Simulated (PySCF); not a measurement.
Compound: Mo(H2O)(CO)5, C₅H₂MoO₆ (singlet state).
Bonds: Mo1–O2, Mo1–C5, Mo1–C7, Mo1–C9, Mo1–C11, Mo1–C13, C5–O6, C7–O8, C9–O10, C11–O12, C13–O14. Hydrogens: H3, H4 on O2.

Computed by this run: PBE0-D3(BJ)/def2-SVP geometry optimisation, gas phase, def2 core potentials past Kr (PySCF 2.14.0); density fitting, grid level 1; the optimiser is geomeTRIC in internal coordinates, started from a GFN2-xTB structure with every atom displaced at random (about 0.03 Å).

Step 0: E = -19325.5003 eV
```
atom  x, y, z in Å  |  force x, y, z in eV/Å
Mo1     0.1185   -0.0743   -0.2068   -3.460   4.429   0.989
O2      0.0497   -0.0155    2.2348    1.316  -2.474  -1.508
H3     -0.4054   -0.8124    2.5536    0.022   0.675   0.070
H4     -0.3321    0.7572    2.5697   -1.212   1.647   0.992
C5      0.0462   -0.0110   -2.1962    0.598  -0.361   4.127
O6      0.0341    0.0278   -3.3129   -0.212   0.170  -3.836
C7      2.0553   -0.0045   -0.1647    2.878  -0.652  -0.532
O8      3.2079    0.0213   -0.1797   -0.563   0.203   0.181
C9     -1.9136    0.0227   -0.1739   -0.552  -0.623  -0.440
O10    -3.0540    0.0023   -0.2615   -0.111   0.255   0.187
C11     0.0492    1.9606   -0.1680    1.094   1.776  -0.132
O12     0.1142    3.1091   -0.1979   -0.461  -0.770   0.047
C13    -0.0180   -1.9337   -0.2360    1.289  -4.883  -0.073
O14     0.0285   -3.0934   -0.2173   -0.625   0.609  -0.071
```

Question: Estimate the geometry and energy of step 1. (The exact step hangs on the optimiser's Hessian estimate; all steps are aligned on step 0, rigid shifts and turns removed.)

Answer: E = -19326.2453 eV, largest force 1.437 eV/Å
```
atom  x, y, z in Å  |  force x, y, z in eV/Å
Mo1     0.0877   -0.0264   -0.1733   -0.684   0.783  -0.059
O2      0.0015   -0.0259    2.2175    0.546  -0.179  -0.589
H3     -0.4582   -0.8098    2.5321   -0.174   0.126   0.171
H4     -0.4131    0.7549    2.5892   -0.249  -0.008   0.154
C5      0.0888    0.0247   -2.1471   -0.077  -0.151   1.427
O6      0.0903    0.0636   -3.2880    0.009   0.047  -1.101
C7      2.1371   -0.0328   -0.2429    0.325  -0.010   0.194
O8      3.2847   -0.0149   -0.2920   -0.523  -0.026  -0.066
C9     -1.9850    0.0168   -0.1466    0.467  -0.221  -0.242
O10    -3.1280    0.0093   -0.2047   -0.047   0.086   0.066
C11     0.0784    2.0689   -0.1762    0.354  -0.479   0.033
O12     0.1055    3.2123   -0.2249   -0.130  -0.171  -0.015
C13     0.0444   -2.0643   -0.2042    0.294  -0.828   0.149
O14     0.0464   -3.2201   -0.1956   -0.112   1.032  -0.120
```

The energy changes by -0.7450 eV. The first-order estimate −F·Δx gives -1.6177 eV and the mean of the old and new forces, exact on a quadratic surface, -0.8061 eV. The step makes an angle of 67° with the force vector and moves no atom by more than 0.148 Å.

What follows is the cost of the whole optimisation. The run took 8.6 min wall on one thread of an AMD EPYC, shared host, and the process peaked at 0.92 GiB of memory.
